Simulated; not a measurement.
Values are calculated unless marked as measured or tabulated.
H, configuration 1s1 (the NIST ground configuration).

Level of theory: scalar-relativistic Kohn-Sham, PBE, spin-unpolarised, spherical densities, point nucleus; without spin polarisation the odd electron is poorly described (a radial shooting solver on a logarithmic mesh with Libxc functionals).

Energy parts (hartree):
| part | energy |
|---|---|
| total | -0.45893 |
| kinetic | 0.44727 |
| electron-nucleus | -0.94465 |
| Hartree | 0.28982 |
| exchange-correlation | -0.25136 |

Orbitals (lengths in bohr, moments of r in powers of bohr):
| orbital | occ. | eigenvalue (hartree) | <r^4> |
|---|---|---|---|
| 1s | 1 | -0.23860 | 36.71 |

The highest occupied level is 1s at -6.493 eV. For comparison, the ionisation energy in NIST's Atomic Spectra Database is 13.598 eV (theoretical). In exact Kohn-Sham theory the highest level is minus the ionisation energy, but local and semilocal functionals leave it too shallow, through self-interaction and a potential that decays too fast; potentials with the right tail come closer. Summed over all electrons, <r^2> = 3.663 bohr^2, which gives a Langevin (diamagnetic) susceptibility term of -2.9 x 10^-6 cm^3/mol.

Timing: the run behind this took 0.03 s of wall time on one thread (processor not recorded).
